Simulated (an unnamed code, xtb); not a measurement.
# Relative energy of two isomers of C4H2F2S

We compare I, `Fc1cscc1F`, a singlet, with II, `Fc1ccc(F)s1`, a singlet. Both are isolated molecules in the gas phase, relaxed with B3LYP-D3(BJ)/def2-SVP.

Energies in hartree; the thermal terms are from GFN2-xTB frequencies at re-optimised GFN2-xTB minima (ideal gas, soft modes damped towards free rotors, one conformer each, 298.15 K, 1 atm) and include the zero-point energy:

```
                              I           II
E, CCSD(T)/def2-SVP  −749.664466  −749.657416
    E, MP2/def2-SVP  −749.597869  −749.589939
  E, MP2/def2-TZVPP  −750.441212  −750.431579
  zero-point energy     0.049076     0.049179
       H(298 K) − E     0.055913     0.056061
       G(298 K) − E     0.019564     0.019647
```

Correct the CCSD(T) difference for the basis set by the MP2 change, then work out ΔE, ΔE₀, ΔH and ΔG for I → II in kcal/mol (1 Eh = 627.51 kcal/mol) and the equilibrium ratio [II]/[I].

1. Differences II − I: CCSD(T) +0.007050, MP2 in the small set +0.007930, MP2 in the large set +0.009633 Eh.
2. ΔE = +0.007050 + (+0.009633 − (+0.007930)) = +0.008753 Eh = +5.49 kcal/mol.
3. ΔE₀ = ΔE + ΔZPE = +0.008753 + (+0.000103) Eh = +5.56 kcal/mol.
4. ΔH = ΔE + (+0.000148) Eh = +5.59 kcal/mol.
5. ΔG = ΔE + (+0.000083) Eh = +5.54 kcal/mol, so ΔS = (ΔH − ΔG)/T = +0.6 J/(mol K).
6. kT = 0.9442 mEh, so K = [II]/[I] = exp(−ΔG/kT) = exp(−9.36) ≈ 8.6 × 10^−5.

Structure I is favoured at this temperature. An error of 1 kcal/mol in ΔG would change K by a factor of 5.4. HF/STO-3G gave ΔE the other sign. Mirror images and further conformers aren't counted.

As drawn, both hold the same kinds of bond in the same numbers.

Other levels gave ΔE = +1.3 (GFN2-xTB); −2.3 (HF/STO-3G, GFN2-xTB geometries); +4.5 (r2SCAN-D4/def2-SVP, GFN2-xTB geometries); +4.5 (B3LYP-D3(BJ)/def2-SVP); +5.7 (HF/def2-SVP); +5.0 (MP2/def2-SVP); +4.4 (CCSD(T)/def2-SVP) kcal/mol. The correlated steps freeze 11 core orbitals. Programs: unnamed code, xtb 6.7.1.

Wall time of the runs with 9 atoms in the input: unnamed code (10 runs), 0.95 to 41 s each. They ran on 2 threads of AMD EPYC (Zen 3). Each time covers all that its run computed. The hosts were shared, so the times are rough. The unnamed code was a development build.
